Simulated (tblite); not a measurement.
Species: C6H7P3.
Numbering: `[CH2:1]=[CH:2][c:3]1[p:4][cH:5][p:6][c:7]([CH3:8])[p:9]1` (hydrogens: H10, H11 on C1; H12 on C2; H13 on C5; H14, H15, H16 on C8)

Cartesian coordinates in Å at the GFN2-xTB level; atoms count from 1:
```xyz
16
C6H7P3 angstrom
C     -3.5004   -0.4511    0.2531
C     -2.2687   -0.8916    0.0105
C     -1.0477   -0.0985    0.0661
P     -1.2149    1.6051    0.4375
C      0.3879    2.2447    0.4434
P      1.9822    1.6307    0.1813
C      1.7793   -0.0642   -0.1801
C      3.0709   -0.7968   -0.4651
P      0.3692   -1.0760   -0.2735
H     -3.6937    0.5756    0.5210
H     -4.3538   -1.1039    0.1910
H     -2.1236   -1.9358   -0.2513
H      0.3945    3.3093    0.6737
H      3.7717   -0.6839    0.3623
H      3.5507   -0.3948   -1.3582
H      2.8887   -1.8597   -0.6230
```

Calculated harmonic vibrations of the isolated species, GFN2-xTB (tblite), most abundant isotopes, no scaling. The method is semi-empirical: single wavenumbers can be off by several per cent or more. One conformer, not necessarily the lowest. The optimisation stopped once no atom felt more than 0.01 eV/Å.

Lowest wavenumbers of the output (negative numbers stand for imaginary wavenumbers):
```
mode    cm-1
  1     -24.0
  2      33.3
  3      76.9
  4     111.0
  5     180.8
  6     235.2
  7     271.4
  8     287.5
```

Problem. Is this structure a minimum?

Solution. Not by this Hessian. 1 mode is imaginary beyond 20i (24i cm⁻¹), so at this level the point lies at or near a first-order saddle. The curvature is small, so loose convergence or finite differences may be the whole cause.

Problem. Which atoms move in the imaginary mode?

Solution. 24i: H14 (methyl hydrogen) 36 %, H15 (methyl hydrogen) 35 %, H16 (methyl hydrogen) 21 %. These are shares of the mass-weighted motion.

Problem. What is the remedy?

Solution. Step along that mode in both directions, optimise again with tighter thresholds and repeat the frequencies. The zero-point energy of this point (68.3 kcal/mol) counts the 41 real modes alone, and thermal corrections from it aren't those of a minimum.

Time and hardware: the GFN2-xTB harmonic vibrations run behind this (16 atoms in its input) needed 0.75 s of wall time on one thread of Arm Neoverse V1, with a peak memory of 0.18 GiB. The host was shared with other jobs.
